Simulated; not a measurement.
Neutral lithium, configuration 1s1.75 2s1 3s0.25 (fractional occupations, a model configuration). Method: Dirac Kohn-Sham, PBE, spin-unpolarised, spherical densities, finite nucleus; Fermi nuclear charge, rms radius 2.444 fm; computed with a radial shooting solver on a logarithmic mesh with Libxc functionals.

Unscreened Slater integrals over Kohn-Sham orbitals (hartree). Large and small components are both included.

\begin{tabular}{lr}
integral & value \\ \hline
F0(3s1/2,3s1/2) & 0.073129 \\
F0(3s1/2,2s1/2) & 0.094553 \\
G0(3s1/2,2s1/2) & 0.0045711 \\
F0(3s1/2,1s1/2) & 0.10182 \\
G0(3s1/2,1s1/2) & 0.0017629 \\
F0(2s1/2,2s1/2) & 0.26515 \\
F0(2s1/2,1s1/2) & 0.37118 \\
G0(2s1/2,1s1/2) & 0.023150 \\
F0(1s1/2,1s1/2) & 1.6793 \\
\end{tabular}

Run time: the calculation behind this needed 0.05 s of wall time on one thread of AMD EPYC 7R43. The host was shared with other jobs, which can slow a run.
